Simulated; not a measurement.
Reactions of `CCB(F)Cl`.

Isolated molecules relaxed with PBE0-D4/def2-TZVP; ΔE leaves out vibrations. CCSD(T)/CBS is the MP2 limit (def2-TZVPP, def2-QZVPP) plus CCSD(T) − MP2 in def2-TZVPP, frozen cores. This one scheme is used for every species. Functionals use def2-TZVPP. For Br, Ge, Se outer-core shells are correlated without core-valence functions, which leaves a few kJ/mol of doubt a bond. Scalar relativity is left out up to krypton. One conformer a species, not always the lowest.

| reaction | CCSD(T)/CBS(def2) (kJ/mol) |
| --- | --- |
| `CCB(F)Cl` + `[SiH3]CSCS` → `FB(Cl)C[SiH3]` + `CCSCS` | ? |
| `CCB(F)Cl` + `[SiH3][Se][GeH3]` → `F[B](Cl)[GeH3]` + `CC[Se][SiH3]` | 123 |
| `CCB(F)Cl` + NH₃ → `NB(F)Cl` + `CC` | ? |
| `CCB(F)Cl` + `C=C(C)B(C)F` → `CCB(C)F` + `C=C(C)B(F)Cl` | -1 |
| `CCB(F)Cl` + `BP[SiH](C)F` → `BPB(F)Cl` + `CC[SiH](C)F` | 16 |
| `CCB(F)Cl` + `COBO` → `COBB(F)Cl` + `CCO` | 248 |
| `CCB(F)Cl` + HBr → `FB(Cl)Br` + `CC` | ? |
| `CCB(F)Cl` + `OC(F)(F)F` → `FB(Cl)OC(F)(F)F` + `CC` | -92 |
| `CCB(F)Cl` + `C#CCC#N` → `N#CB(F)Cl` + `C#CCCC` | -11 |
| `CCB(F)Cl` + `CO[SiH](Br)OC` → `CCB(Cl)Br` + `CO[SiH](F)OC` | 5 |

(1) Fill in the missing values. (An estimate is asked.)

Largest T1 diagnostic: 0.015, for `BPB(F)Cl`.

Results:

(1) The program gave: `CCB(F)Cl` + `[SiH3]CSCS` → `FB(Cl)C[SiH3]` + `CCSCS`: -23.8 kJ/mol; `CCB(F)Cl` + NH₃ → `NB(F)Cl` + `CC`: -109.1 kJ/mol; `CCB(F)Cl` + HBr → `FB(Cl)Br` + `CC`: -57.2 kJ/mol.

Wall-clock times of runs on species here: PBE0-D4/def2-TZVP vibrational analysis (25 runs), 3.5 s to 4.3 min each. They ran on 2 to 4 threads of various AMD EPYC, Arm Neoverse and Intel Xeon processors (where recorded), plus one NVIDIA H100 GPU for one of the runs. Some shared hosts and GPUs; development build.
